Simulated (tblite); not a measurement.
Compound: C6H10OSSi.
Numbering: `[O:1]=[C:2]1[CH:3]=[CH:4][CH2:5][C@@H:6]([S:7][SiH3:8])[CH2:9]1` (hydrogens: H10 on C3; H11 on C4; H12, H13 on C5; H14 on C6; H15, H16, H17 on Si8; H18, H19 on C9)

Computed with GFN2-xTB (tblite), gas phase: L-BFGS steps from a force-field or distance-geometry start until the largest atomic force falls under 0.01 eV/Å.

At the end of the run (lengths in Å): Si8–H16 1.459, Si8–H15 1.450, Si8–H17 1.459, S7–Si8 2.142, O1=C2 1.210, C6–S7 1.844, C3–H10 1.080, C3–C2–C9 114.7°, O1–C2–C3 123.0°, C6–S7–Si8 101.5°, C2–C3–C4 122.6°, O1–C2–C3–C4 -173°, C2–C3–C4–C5 1°, C3–C4–C5–C6 20°, H18–C9–C2–O1 -98°, H18–C9–C6–C5 -59°.

**Question.** These geometries were met on the way; a selection of coordinates is given. Order them by energy above the end point, lowest first.
A. Si8–H16 1.459, Si8–H15 1.451, Si8–H17 1.460, S7–Si8 2.149, O1=C2 1.211, C6–S7 1.848, C3–H10 1.080, C3–C2–C9 114.8°, O1–C2–C3 123.1°, C6–S7–Si8 103.0°, C2–C3–C4 122.7°, O1–C2–C3–C4 -176°, C2–C3–C4–C5 2°, C3–C4–C5–C6 20°, H18–C9–C2–O1 -93°, H18–C9–C6–C5 -62°
B. Si8–H16 1.459, Si8–H15 1.452, Si8–H17 1.460, S7–Si8 2.141, O1=C2 1.209, C6–S7 1.845, C3–H10 1.081, C3–C2–C9 114.5°, O1–C2–C3 123.0°, C6–S7–Si8 104.0°, C2–C3–C4 123.2°, O1–C2–C3–C4 -176°, C2–C3–C4–C5 2°, C3–C4–C5–C6 20°, H18–C9–C2–O1 -92°, H18–C9–C6–C5 -64°
C. Si8–H16 1.486, Si8–H15 1.476, Si8–H17 1.484, S7–Si8 2.159, O1=C2 1.229, C6–S7 1.836, C3–H10 1.096, C3–C2–C9 118.6°, O1–C2–C3 119.7°, C6–S7–Si8 104.5°, C2–C3–C4 120.4°, O1–C2–C3–C4 -178°, C2–C3–C4–C5 5°, C3–C4–C5–C6 18°, H18–C9–C2–O1 -91°, H18–C9–C6–C5 -64°
D. Si8–H16 1.452, Si8–H15 1.449, Si8–H17 1.453, S7–Si8 2.152, O1=C2 1.211, C6–S7 1.862, C3–H10 1.079, C3–C2–C9 115.9°, O1–C2–C3 122.6°, C6–S7–Si8 104.5°, C2–C3–C4 122.8°, O1–C2–C3–C4 -177°, C2–C3–C4–C5 2°, C3–C4–C5–C6 20°, H18–C9–C2–O1 -90°, H18–C9–C6–C5 -65°
E. Si8–H16 1.466, Si8–H15 1.464, Si8–H17 1.467, S7–Si8 2.164, O1=C2 1.208, C6–S7 1.853, C3–H10 1.087, C3–C2–C9 117.1°, O1–C2–C3 121.8°, C6–S7–Si8 104.3°, C2–C3–C4 122.1°, O1–C2–C3–C4 -177°, C2–C3–C4–C5 4°, C3–C4–C5–C6 19°, H18–C9–C2–O1 -91°, H18–C9–C6–C5 -64°

**Answer.** A (0.008 eV), B (0.016 eV), D (0.032 eV), E (0.054 eV), C (0.117 eV).

```json
{"step": "11", "E above end (eV)": "0.008", "rms distance from the end, all atoms (Å)": "0.063", "largest force (eV/Å)": "0.085", "rms shift of all bonds from the end (Å)": "0.002"}
{"step": "8", "E above end (eV)": "0.016", "rms distance from the end, all atoms (Å)": "0.069", "largest force (eV/Å)": "0.260", "rms shift of all bonds from the end (Å)": "0.002"}
{"step": "5", "E above end (eV)": "0.032", "rms distance from the end, all atoms (Å)": "0.078", "largest force (eV/Å)": "0.151", "rms shift of all bonds from the end (Å)": "0.005"}
{"step": "2", "E above end (eV)": "0.054", "rms distance from the end, all atoms (Å)": "0.084", "largest force (eV/Å)": "0.339", "rms shift of all bonds from the end (Å)": "0.008"}
{"step": "0", "E above end (eV)": "0.117", "rms distance from the end, all atoms (Å)": "0.087", "largest force (eV/Å)": "1.645", "rms shift of all bonds from the end (Å)": "0.014"}
```

Rows stand in the order of the answer.

Time and hardware: the GFN2-xTB geometry optimisation behind this (19 atoms in its input) took 0.43 s on one thread of Arm Neoverse V1, with a peak memory of 0.18 GiB. The host was shared with other jobs.
